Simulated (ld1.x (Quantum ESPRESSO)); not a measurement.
**PBE TM dataset for Cu (Z = 29), non-relativistic all-electron reference.**

```json
{"Element": "copper", "Generator": "ld1.x (Quantum ESPRESSO) 7.5", "Type": "norm-conserving Troullier–Martins (Kleinman–Bylander form)", "Functional": "PBE", "Relativity": "non-relativistic", "Frozen core": "[Ar]", "Valence charge": "11", "Reference configuration": "3d10 4s0.5 4p0 (charge +0.5)", "Partial waves": "4s (bound): rc 0.80 bohr; 4p (bound, empty): rc 0.95 bohr; 3d (bound): rc 0.80 bohr", "Local potential": "the d channel", "Core correction": "none"}
```

All-electron outer shells of the reference configuration (PBE, non-relativistic, ld1.x):

| shell | level (eV) | outermost node (bohr) | outermost maximum (bohr) |
| --- | --- | --- | --- |
| 3p | -75.16 | 0.26 | 0.63 |
| 3d | -9.26 | – | 0.60 |
| 4s | -7.86 | 0.90 | 2.24 |
| 4p | -3.39 | 0.98 | 3.14 |

Question: Is a potential produced?

Answer: No. ld1.x (Quantum ESPRESSO) 7.5 stopped with "run_pseudo: Errors in PS-KS equation": the pseudo-atom solver did not find the valence states with the expected number of nodes, which is the usual sign of a ghost state. The 4s radius of 0.80 bohr lies inside the outermost node of the all-electron wave at 0.90 bohr; The 4p radius of 0.95 bohr lies inside the outermost node of the all-electron wave at 0.98 bohr. Before that it printed "Warning: n=1, l=0 expected 0 nodes, found 1".

Timing: the calculation behind this lasted 0.82 s of wall time on one thread (processor not recorded).
